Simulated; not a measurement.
Candidate structures and what became of them. C2H11NSi2, drawn as C[SiH2]NC[SiH3]. Multiplicity 1 throughout.

Start A:

```xyz
16

C     -2.6453     0.9932     0.0531
Si    -1.1670    -0.0958     0.3855
N      0.0261     0.0964    -0.9515
C      1.1376    -0.8557    -0.8371
Si     2.4466    -0.3137     0.4083
H     -3.3824     0.8757     0.8737
H     -3.1120     0.6987    -0.9091
H     -2.3186     2.0519    -0.0025
H     -0.5600     0.3012     1.6639
H     -1.6073    -1.4968     0.4611
H      0.3913     1.0762    -0.9335
H      0.7722    -1.8742    -0.5814
H      1.6373    -0.9289    -1.8252
H      3.5773    -1.2521     0.3601
H      2.9193     1.0363     0.0681
H      1.8846    -0.3125     1.7664
```
Charge 0, spin multiplicity 1.

Method: PBE0/def2-TZVP, restricted as run.

|  | start | first stationary point | final structure | point group; torsions C1-Si2-N3-C4, Si2-N3-C4-Si5, H6-C1-Si2-N3 (°) | ΔE (kcal/mol) |
|---|---|---|---|---|---|
| A | force-field geometry of the drawing | very flat minimum | same bonds | C1; -173, -110, 180 | 0.6 |
| B | torsions set: C1-Si2-N3-C4 = 120 deg, Si2-N3-C4-Si5 = -60 deg, H6-C1-Si2-N3 = 60 deg | minimum | same bonds | C1; 173, -156, 62 | 0.0 |
| C | torsions set: C1-Si2-N3-C4 = 120 deg, Si2-N3-C4-Si5 = 180 deg, H6-C1-Si2-N3 = 0 deg | minimum | same bonds | C1; -173, 156, 59 | 0.0 |
| D | torsions set: C1-Si2-N3-C4 = 0 deg, Si2-N3-C4-Si5 = 120 deg, H6-C1-Si2-N3 = 180 deg | minimum | same bonds | C1; 66, 151, -178 | 0.2 |
| E | torsions set: C1-Si2-N3-C4 = -60 deg, Si2-N3-C4-Si5 = 180 deg, H6-C1-Si2-N3 = 180 deg | minimum | same bonds | C1; -65, 157, -179 | 0.1 |
| F | torsions set: C1-Si2-N3-C4 = -120 deg, Si2-N3-C4-Si5 = -120 deg, H6-C1-Si2-N3 = -60 deg | minimum | same bonds | C1; -66, -151, -62 | 0.2 |

ΔE is the electronic energy of the final structure above the lowest one found. Bonds are judged by distance (1.2 times the sum of covalent radii, 1.32 for bridging hydrogen, 1.5 where pieces are held stiffly; atoms across a flat four-ring of two O, N, S or halogen bridges, and doubly bridged s-block atoms, are not joined). A few starts can't show that the lowest structure is among them.
